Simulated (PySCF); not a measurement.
**Ionisation energy of Ds⁶⁸⁺ by level of theory**

Ds⁶⁸⁺ [Kr] 4d6 [4d3/2^4 4d5/2^2, M_J = 4] → Ds⁶⁹⁺ [Kr] 4d5 [4d3/2^4 4d5/2^1, M_J = 5/2], as a difference of total energies. Calculation: PySCF 2.14, in an uncontracted even-tempered set (15 s from 14 bohr⁻², ratio 2.8; 14 p from 18 bohr⁻², ratio 2.8; 9 d from 18 bohr⁻², ratio 2.8; 3 f from 69 bohr⁻², ratio 3); the two-component X2C-1e Hamiltonian. Correlated levels: [Ar] 3d10 frozen; the 86 highest virtual spinors dropped. "Screened" scales the spin-orbit matrix elements by Boettger's factors to mimic the two-electron term; Breit and QED terms are absent.

| method | ionisation energy (eV) |
| --- | --- |
| GHF (spin-free) | 5012.4 |
| GMP2 (spin-free) | 5012.7 |
| GHF (screened spin-orbit) | 4961.8 |
| GMP2 (screened spin-orbit) | 4961.4 |

Breit and QED terms and the two-electron picture change are absent.

The spin-free rows relax to the high-spin LS determinant and lack the spin-orbit shift.

The labels give the starting determinants; with spin-orbit coupling the two ends relaxed to ⟨J²⟩ = 20.00, ⟨L²⟩ = 14.49, ⟨S²⟩ = 3.07 and ⟨J²⟩ = 8.75, ⟨L²⟩ = 7.81, ⟨S²⟩ = 2.99.

For comparison: 4960 ± 50 eV (theoretical estimate listed by NIST; NIST Atomic Spectra Database, ionization energies).
